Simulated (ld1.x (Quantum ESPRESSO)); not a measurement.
**Plane-wave convergence, TM potential for lanthanum**

```
Element                 : La (Z = 57)
Generator               : ld1.x (Quantum ESPRESSO) 7.5
Type                    : norm-conserving Troullier–Martins (Kleinman–Bylander form)
Functional              : PBEsol
Relativity              : scalar-relativistic
Frozen core             : [Kr] 4d10
Valence charge          : 11
Reference configuration : 4f0 5s2 5p6 5d1 6s2 6p0
Partial waves           : 5p (bound): rc 2.20 bohr; 5d (bound): rc 3.90 bohr; 4f (bound, empty): rc 1.45 bohr; 5s (bound): rc 1.90 bohr
Local potential         : the s channel
Core correction         : Bessel-smoothed model core inside 0.75 bohr
```

Occupied shells without a wave of their own: 6s. They enter only through the test configuration that unscreens the potential, and ld1.x also counts them in the model core charge.

The pseudo-atom Hamiltonian at the reference potential is diagonalised in spherical Bessel functions j_l(qr) that vanish at 20 bohr, with q² up to the cutoff. All-electron valence levels (Ry): 5p -1.6463, 6p -0.0984, 5d -0.2280, 4f -0.3226, 5s -2.8626, 6s -0.2723.

Task: How do the lowest levels (Ry) of each channel move with the cutoff, and are there ghosts?

Result:

| cutoff (Ry) | p #1 | p #2 | d #1 | d #2 | f #1 | s #1 | s #2 | Σ f·Δε (mRy) |
| --- | --- | --- | --- | --- | --- | --- | --- | --- |
| 8 | -1.6135 | -0.0959 | -0.2190 | 0.0430 | 0.0910 | -2.6262 | -0.2490 | 743.9 |
| 12 | -1.6179 | -0.0965 | -0.2278 | 0.0424 | 0.0910 | -2.7847 | -0.2677 | 353.7 |
| 15 | -1.6309 | -0.0975 | -0.2280 | 0.0423 | 0.0910 | -2.8244 | -0.2745 | 182.9 |
| 21 | -1.6434 | -0.0989 | -0.2280 | 0.0423 | 0.0910 | -2.8435 | -0.2797 | 59.0 |
| 25 | -1.6454 | -0.0993 | -0.2280 | 0.0423 | 0.0910 | -2.8442 | -0.2797 | 45.7 |
| 35 | -1.6458 | -0.0994 | -0.2280 | 0.0423 | 0.0910 | -2.8565 | -0.2805 | 17.4 |
| 45 | -1.6462 | -0.0994 | -0.2280 | 0.0423 | 0.0910 | -2.8616 | -0.2812 | 2.8 |
| 50 | -1.6463 | -0.0994 | -0.2280 | 0.0423 | 0.0909 | -2.8618 | -0.2813 | 2.0 |
| 60 | -1.6463 | -0.0994 | -0.2280 | 0.0423 | 0.0909 | -2.8620 | -0.2814 | 1.5 |
| 70 | -1.6463 | -0.0994 | -0.2280 | 0.0423 | 0.0907 | -2.8624 | -0.2814 | 0.6 |
| 90 | -1.6463 | -0.0994 | -0.2280 | 0.0423 | -0.0126 | -2.8626 | -0.2814 | 0.1 |
| 400 | -1.6463 | -0.0994 | -0.2280 | 0.0423 | -0.3225 | -2.8626 | -0.2814 | 0.0 |

Result: no extra level below or beside the all-electron valence levels (p, d, f, s tested); 10 mRy is reached at 40 Ry and 1 mRy at 70 Ry.

The cutoffs count occupied waves only; the empty 4f level needs 140 Ry at the loose tolerance. ld1.x takes every shell without a wave as core, so the model core holds the 6s electrons as well and exchange and correlation see them twice. This cancels in the reference configuration, but the file is broken for other ones, and its errors say nothing about a proper core correction. 1 of 7 tests not solved or not reliable.

Timing: the run behind this took 2.4 s on one thread (processor not recorded).
